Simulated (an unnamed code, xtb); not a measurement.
**Ranking isomers of CH10AsSi2+**

7 gas-phase structures of CH10AsSi2+, from a drawn sample of its isomers (lower ones may exist). Each was relaxed with GFN2-xTB; where two conformers were screened, the lower at r2SCAN-D4/def2-SVP is listed:

A. `C[SiH2][SiH2][AsH3+]`, a singlet
B. a singlet given by its coordinates
C. `C[AsH2+][SiH2][SiH3]`, a singlet
D. `[SiH3]C[SiH2][AsH3+]`, a singlet
E. `C[SiH2][AsH2+][SiH3]`, a singlet
F. `[SiH3]C[AsH2+][SiH3]`, a singlet
G. `C[AsH+]([SiH3])[SiH3]`, a singlet

B (Å):

```yaml
atoms:
  - { symbol: C, position_ang: [-2.6302, 0.5339, 0.3530] }
  - { symbol: As, position_ang: [-0.2073, -1.7980, 0.4147] }
  - { symbol: Si, position_ang: [-1.1562, 0.3144, -0.8301] }
  - { symbol: Si, position_ang: [0.7745, 1.7165, -0.7609] }
  - { symbol: H, position_ang: [-3.2255, -0.3793, 0.4176] }
  - { symbol: H, position_ang: [-3.2965, 1.3309, 0.0315] }
  - { symbol: H, position_ang: [-2.2941, 0.7837, 1.3599] }
  - { symbol: H, position_ang: [-1.6182, -0.4545, -2.0019] }
  - { symbol: H, position_ang: [1.8503, 0.9695, -1.4222] }
  - { symbol: H, position_ang: [1.0764, 1.8912, 0.6666] }
  - { symbol: H, position_ang: [0.4677, 2.9790, -1.4252] }
  - { symbol: H, position_ang: [-0.9645, -3.0139, 0.7788] }
  - { symbol: H, position_ang: [0.2177, -1.5036, 1.8013] }
  - { symbol: H, position_ang: [1.0406, -2.5007, 0.0531] }
```

Close contacts (Å): C1–Si3 1.90, As2–Si3 2.63, Si3–Si4 2.39, C1–H5 1.09, C1–H6 1.09, C1–H7 1.09, As2–H12 1.48, As2–H13 1.48, As2–H14 1.48, Si3–H8 1.48, Si4–H9 1.47, Si4–H10 1.47, Si4–H11 1.46.

Task: Which do you expect lowest at r2SCAN-D4/def2-SVP, and how would the others follow?

Result: Calculated order at r2SCAN-D4/def2-SVP: E (0.0), G (12.5), C (43.2), A (51.1), B (54.7), D (56.5), F (61.6) kJ/mol. Less than 1 kcal/mol parts A and B; B and D, so the order within those pairs means little.

Energies above the lowest of each column, in kJ/mol; the last columns are at PBE0-D3(BJ)/def2-SVP geometries and were run for some of them only (a dash: not run or not comparable):

```tsv
structure	GFN2-xTB	HF/STO-3G	r2SCAN-D4/def2-SVP	PBE0-D3(BJ)/def2-SVP	CCSD(T)/def2-SVP + ΔMP2/def2-TZVPP
E	17.3	5.1	0.0	0.0	0.0
G	0.0	0.0	12.5	16.7	12.2
C	89.9	61.2	43.2	45.8	–
A	118.2	88.1	51.1	–	–
B	113.0	95.3	54.7	–	–
D	98.9	105.6	56.5	–	–
F	75.2	75.4	61.6	–	–
```

CCSD(T)/def2-SVP + ΔMP2/def2-TZVPP puts E lowest of those it was run on; GFN2-xTB picks G, HF/STO-3G picks G. Flexible structures stand in one conformer each, not always the lowest. Frequencies (GFN2-xTB) were run for E, G alone. ΔMP2 is the change of the MP2 energy from the smaller to the larger basis.

Over these structures GFN2-xTB departs from r2SCAN-D4/def2-SVP by 23.2 kJ/mol on average once a common shift is removed. The r2SCAN-D4/def2-SVP energy: about 1.1 s on a shared host (unnamed code, xtb 6.7.1).

Hardware used for the timed runs behind this: 2 threads of AMD EPYC 9R45 (Zen 5). The machines were shared with other jobs. The unnamed code was a development build.
